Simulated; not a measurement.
Species: CH3Br2Ge, net charge 0, doublet state. It need not be the lowest isomer of its formula. 
Coordinates optimised at B3LYP-D3(BJ)/def2-TZVP:
```xyz
7

C     -2.3409    -0.4134     0.0245
Ge    -0.4895    -0.0865    -0.6192
Br     0.8701    -1.7835     0.2751
Br     0.2065     1.9737     0.2745
H     -2.6751    -1.3825    -0.3402
H     -2.3064    -0.4072     1.1134
H     -2.9868     0.3824    -0.3405
```
Charge 0, spin multiplicity 2.

Basis-set convergence of Hartree-Fock and MP2 correlation energies (hartree) with the program. Valence correlation only, unless marked. UHF or UKS for open shells. Spin-orbit coupling is left out. Frozen are the shells of the preceding noble gas and the d and f shells that filled before the atom's block. Non-relativistic.

```
basis        functions        E(HF)  E(corr, MP2)
-----------  ---------  -----------  ------------
aug-cc-pVDZ        158  -7259.81211      -0.47109
aug-cc-pVTZ        292  -7260.04599      -0.60014
aug-cc-pVQZ        497  -7260.05655      -0.64824
```

Extrapolating the two largest sets (X = 3 and 4) as X^-3: E(corr) = (64·(-0.64824) - 27·(-0.60014))/37 = -0.6833 Eh, an estimate of the basis-set limit. The largest set recovers 94.9 % of it, the smallest 68.9 %.
